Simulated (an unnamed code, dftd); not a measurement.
Reaction: C2H2ClF (SMILES F/C=C\Cl) → C2H2F (SMILES [C](/[H])=C\F, doublet) + Cl (doublet) (the C-Cl bond breaks)
Each species at its own B3LYP-D3(BJ)/def2-TZVP minimum (unnamed code).

Wanted: bond dissociation energy (enthalpy at 298 K, B3LYP-D3(BJ) rigid-rotor harmonic-oscillator terms), in kcal/mol. UHF or UKS for unpaired electrons; spin-orbit terms are left out. Cores are frozen in correlated methods. Rows without X2C or -DK are non-relativistic. CBS(X,Y): correlation extrapolated as X^-3, Hartree-Fock from the larger set. A bracket is a step between two methods taken in the basis named. The functionals are non-relativistic, so their misses hold any scalar relativity. Double hybrids freeze cores in their MP2 part. '+ core + X2C': CCSD(T) terms for core correlation (cc-pwCVTZ, 1s frozen past Ne) and scalar relativity (cc-pVTZ-DK). The UHF reference of C2H2F ([H]/[C]=C/F, doublet) is spin-contaminated (<S^2> up to 0.18 over the pure value in the sets run).

| level | program | bond dissociation energy (kcal/mol) | difference against the last row |
|---|---|---|---|
| PBE/def2-TZVPD | unnamed code | 97.6 | 1.3 |
| r2SCAN-D4/def2-TZVPD | unnamed code + dftd4 | 93.3 | -3.0 |
| PBE0-D3(BJ)/def2-TZVPD | unnamed code + dftd3 | 96.1 | -0.2 |
| r2SCANh-D4/def2-TZVPD | unnamed code + dftd4 | 92.4 | -3.9 |
| CAM-B3LYP-D3(BJ)/def2-TZVPD | unnamed code + dftd3 | 92.4 | -3.9 |
| wB97M-V/def2-TZVPD | unnamed code | 96.9 | 0.6 |
| B2GP-PLYP-D3(BJ)/def2-TZVPD | unnamed code + dftd3 | 94.5 | -1.8 |
| B2GP-PLYP-D4/def2-TZVPD | unnamed code + dftd4 | 94.1 | -2.2 |
| B2GP-PLYP/def2-TZVPD | unnamed code | 93.6 | -2.7 |
| CCSD/cc-pV(T+d)Z | unnamed code | 89.2 | -7.1 |
| CCSD(T)/cc-pV(D+d)Z | unnamed code | 88.7 | -7.6 |
| CCSDT(Q)/cc-pV(D+d)Z | unnamed code | 88.4 | -7.9 |
| CCSD(T)/CBS(cc-pV(T+d)Z,cc-pV(Q+d)Z) + [CCSDT(Q) - CCSD(T)]/cc-pV(D+d)Z + core + X2C | unnamed code | 96.3 | 0.0 |
